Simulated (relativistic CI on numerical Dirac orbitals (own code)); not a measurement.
Pu⁷⁺: q coefficients

Computed by Dirac-Coulomb-Breit CI, KLI orbitals optimised for each configuration, derivatives by finite differences, unscaled Slater integrals, QED left out (own radial code, finite nucleus).

CI space (outside the closed core [Xe] 4f14 5d10): 5f³6s²6p⁴, 5f³6s6p⁵, 5f6s²6p⁵7s. The list is cut by size and lacks configurations that can hold low levels.

With x = (α/α₀)² − 1 an excitation energy changes as ω = ω₀ + qx; K = 2q/ω₀ is the relative enhancement. Terms are leading LS components, so labels can repeat.

Lowest level 5f³6s²6p⁴ ⁶H°5/2.

```csv
Level,ω₀ (cm⁻¹),q (cm⁻¹),K
5f³6s²6p⁴ ⁶H°7/2,2615.1,2256,1.73
5f³6s²6p⁴ ⁶I°9/2,4137.4,2857,1.38
5f³6s²6p⁴ ⁶I°11/2,6071.6,3465,1.14
5f³6s²6p⁴ ⁶I°13/2,8986.6,5072,1.13
5f³6s²6p⁴ ⁶K°15/2,13095.2,8520,1.3
5f³6s²6p⁴ ⁶D°3/2,14079.0,4310,0.612
5f³6s²6p⁴ ⁶D°1/2,14187.9,4035,0.569
5f³6s²6p⁴ ⁴I°9/2,15118.3,5782,0.765
5f³6s²6p⁴ ⁶D°5/2,15405.8,3679,0.478
5f³6s²6p⁴ ⁴K°13/2,15691.1,2636,0.336
5f³6s²6p⁴ ⁶H°11/2,15862.5,4026,0.508
5f³6s²6p⁴ ⁴H°7/2,17280.6,7226,0.836
5f³6s²6p⁴ ⁶K°17/2,17666.2,11450,1.3
5f³6s²6p⁴ ⁴F°3/2,19597.7,3701,0.378
5f³6s²6p⁴ ⁶F°1/2,20200.8,7244,0.717
5f³6s²6p⁴ ⁶F°7/2,20221.8,7944,0.786
5f³6s²6p⁴ ⁴K°15/2,20323.2,7939,0.781
5f³6s²6p⁴ ⁶F°5/2,20698.3,4722,0.456
5f³6s²6p⁴ ⁴G°9/2,20942.0,6220,0.594
5f³6s²6p⁴ ⁶P°7/2,21458.4,3936,0.367
5f³6s²6p⁴ ⁶G°11/2,22169.1,8358,0.754
5f³6s²6p⁴ ⁶F°7/2,22184.2,6257,0.564
5f³6s²6p⁴ ⁶D°5/2,22506.9,6060,0.538
```

At this charge configurations can still be misplaced by up to about 7 % of their energy. Terms inside the open d or f shell come out 10 to 20 % too wide with unscaled integrals. Levels and lines within the n = 5 or 6 shells can be off by up to 10 % or somewhat more, and those that change n by about 2 %, since core polarisation is missing.
